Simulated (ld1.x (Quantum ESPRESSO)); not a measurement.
# actinium (Ac), TM: configuration errors across variants

ld1.x (Quantum ESPRESSO) 7.5 input, shortened:

```
&input
   title='Ac', zed=89., rel=1, dft='PZ', iswitch=3,
   config='[Rn] 5f0 6d1 7s0 7p0'
 /
 &inputp
   pseudotype=2, tm=.true., lloc=0,
   nlcc=.true., rcore=0.95
 /
4
6P  2  1   6.00   0.00  2.15  2.15  0.0
6D  3  2   1.00   0.00  3.10  3.10  0.0
5F  4  3   0.00   0.00  2.05  2.05  0.0
7S  1  0   0.00   0.00  2.85  2.85  0.0
 &test
   configts(1)='5f0 6p6 6d1 7s0 7p0'
 /
```

All-electron excitation energies from the reference (eV): (1) 5f0 6p6 6d1 7s2 7p0 -17.986; (2) 5f0 6p6 6d1 7s1 7p0 -11.527; (3) 5f0 6p6 6d0 7s0 7p0 17.264; (4) 5f0 6p6 6d1 7s1.5 7p0 -15.362; (5) 5f0 6p6 6d0 7s2 7p1 -16.494; (6) 5f0 6p6 6d0 7s2 7p0 -12.707; (7) 5f0 6p6 6d1 7s0 7p1 -7.856; (8) 5f0 6p6 6d1 7s0 7p0 spin -0.130; (9) 5f0 6p6 6d1 7s2 7p0 spin -18.069.

Spin tests fill each open shell by Hund’s rule, majority spin first.

1 further variants failed, have other tests or too few solved ones, and are left out.

A true bound ghost makes a file unfit for plane-wave use even where its test errors are small: the radial tests pick states by their node count and pass the ghost by.

Errors AE − PS in meV (a dash: test not solved or not reliable):

```csv
change,(1),(2),(3),(4),(5),(6),(7),(8),(9),bound ghosts
base,+42,+11,-21,+25,-216,-5.6,-319,0.0,+42,s (extra level of the local part)
"all radii but the core radius scaled by about 0.87 (s 2.46, p 1.86, d 2.68, f 1.78 bohr)",+136,+40,-18,+86,-141,-2.1,-251,+0.4,+137,s (extra level of the local part)
"all radii but the core radius scaled by about 0.96 (s 2.74, p 2.08, d 2.98, f 1.98 bohr)",+52,+13,-20,+31,-202,-7.1,-300,+0.1,+52,s (extra level of the local part)
"all radii but the core radius scaled by about 1.05 (s 3.00, p 2.26, d 3.26, f 2.16 bohr)",+28,+7.6,-24,+17,-251,-8.0,-362,-0.3,+28,none
"all radii but the core radius scaled by about 1.10 (s 3.12, p 2.36, d 3.40, f 2.24 bohr)",+19,+5.4,-25,+12,-286,-14,-404,-0.4,+19,none
"all radii but the core radius scaled by about 1.20 (s 3.42, p 2.58, d 3.72, f 2.46 bohr)",+11,+3.5,-27,+7.0,-330,-25,-454,-0.5,+11,none
"all radii but the core radius scaled by about 1.39 (s 3.96, p 2.98, d 4.30, f 2.84 bohr)",+9.9,+3.0,-20,+6.0,-325,-23,-449,+0.7,+10,none
```

**Question.** Give the same row for: all radii but the core radius scaled by about 1.29 (s 3.68, p 2.78, d 4.00, f 2.66 bohr).

**Answer.** +9.6, +3.2, -26, +6.1, -337, -27, -460, -0.1, +9.6; bound ghosts: none.

Time and hardware: 8 timed runs behind this took 2.8 to 4 s of wall time each (median 2.8 s), on one thread (processor not recorded).
